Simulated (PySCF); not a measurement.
A species of formula C5H12Si has this rotational fingerprint, computed with PBE0-D3(BJ)/def2-SVP geometry optimisation, gas phase in PySCF:

* Rotational constants: A = 4967, B = 2157, C = 1640 MHz
* Dipole components: |μa| = 0.67 D, |μb| = 0.29 D, |μc| = 0.08 D
* Inertial defect: -27.87 u·Å²
* κ: -0.69

**Question.** Which candidate fits, each taken in the one conformer that was computed?
A. `[SiH3:1][CH2:2][CH:3]1[CH2:4][CH2:5][CH2:6]1` with Si1–C2–C3–C4 -173°, C2–C3–C4–C5 143°, C3–C4–C5–C6 -19°, C4–C5–C6–C3 19°, C2–C3–C6–C5 -143°
B. `[CH2:1]1[CH2:2][CH2:3][SiH2:4][CH2:5][CH2:6]1` with C6–C1–C2–C3 -64°, C1–C2–C3–Si4 55°, C2–C3–Si4–C5 -45°, C3–Si4–C5–C6 45°
C. `[CH2:1]=[CH:2][SiH2:3][CH2:4][CH2:5][CH3:6]` with C1–C2–Si3–C4 123°, C2–Si3–C4–C5 179°, Si3–C4–C5–C6 180°
D. `[CH3:1][C@H:2]1[CH2:3][CH2:4][SiH2:5][CH2:6]1` with C1–C2–C3–C4 176°, C2–C3–C4–Si5 -37°, C3–C4–Si5–C6 13°, C4–Si5–C6–C2 14°
E. `[CH3:1][SiH:2]1[CH2:3][CH2:4][CH2:5][CH2:6]1` with C1–Si2–C3–C4 107°, Si2–C3–C4–C5 35°, C3–C4–C5–C6 -50°, C4–C5–C6–Si2 38°
F. `C=C[Si](C)(C)C` (Si(vinyl)Me3)

**Answer.** D. It is C[C@H]1CC[SiH2]C1, an asymmetric top, point group C1. The candidates at the same level (rigid rotor, commonest isotopes):

```
           SMILES  A (MHz)  B (MHz)  C (MHz)  μa (D)  μb (D)  μc (D)  Δ (u·Å²)  point group                        rotor
    C1CC[SiH2]CC1     3620     2929     1816    0.77    0.00    0.29    -33.83           Cs               asymmetric top
     C=C[SiH2]CCC     9525    992.1    953.5    0.13    0.73    0.04    -32.44           C1  near-prolate asymmetric top
   C=C[Si](C)(C)C     3086     1948     1923    0.16    0.09    0.00   -160.37      near Cs                            –
     C[SiH]1CCCC1     4576     2206     1793    0.03    0.06    0.54    -57.64           C1               asymmetric top
C[C@H]1CC[SiH2]C1     4967     2157     1640    0.67    0.29    0.08    -27.87           C1               asymmetric top
    [SiH3]CC1CCC1     7232     1411     1266    0.70    0.43    0.11    -29.03           C1  near-prolate asymmetric top
```

`[SiH3]CC1CCC1` has A 46 % too high; `C1CC[SiH2]CC1` has B 36 % too high; `C=C[SiH2]CCC` has A 92 % too high; `C[SiH]1CCCC1` has C 9 % too high; `C=C[Si](C)(C)C` has A 38 % too low. No structure here is proved a minimum.

Run times: 6 timed runs behind this (PBE0-D3(BJ)/def2-SVP geometry optimisation; inputs of 18 atoms) needed 34 s to 6.2 min of wall time each (median 52 s), on one thread of various Intel Xeon processors (where recorded). Some hosts were shared with other jobs, which can slow a run.
